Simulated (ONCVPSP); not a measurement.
revPBE ONCV dataset for Tb, scalar-relativistic all-electron reference.

ONCVPSP 4.0.1 input, shortened (lines: element, Z, core and valence counts, functional; n l f; lmax; l rc ep ncon nbas qcut; lloc lpopt rc5 dvloc0; l nproj debl; icmod fcfact rcfact), revPBE, scalar-relativistic:

```
  Tb 65.00    9    4  -102130      upf
    1    0    2.00
    2    0    2.00
    2    1    6.00
    3    0    2.00
    3    1    6.00
    3    2   10.00
    4    0    2.00
    4    1    6.00
    4    2   10.00
    4    3    9.00
    5    0    2.00
    5    1    6.00
    6    0    2.00
    3
    0    2.05    0.00    3    7    4.90
    1    2.05    0.00    4    8    6.70
    2    1.95    0.03    4    7    4.40
    3    1.30    0.00    4    8   15.00
    4    5    1.00    2.00
    0    2    0.70
    1    1    1.80
    2    2    3.00
    3    2    3.50
    0    0.00    0.00
```

All-electron outer shells of the reference configuration (revPBE, scalar-relativistic, ld1.x):

| shell | level (eV) | outermost node (bohr) | outermost maximum (bohr) |
| --- | --- | --- | --- |
| 5s | -47.48 | 0.64 | 1.18 |
| 5p | -24.83 | 0.69 | 1.35 |
| 6s | -3.65 | 1.60 | 3.54 |
| 4f | -3.01 | – | 0.56 |

Problem. Does the generator finish with these settings?

Solution. No. ONCVPSP 4.0.1 stopped with "sratom123: lschfb convergence ERROR n,l,iter= 4 3 4": the all-electron bound-state solver failed for one shell.

Timing: the ONCVPSP run behind this lasted 0.1 s of wall time on one thread (processor not recorded).
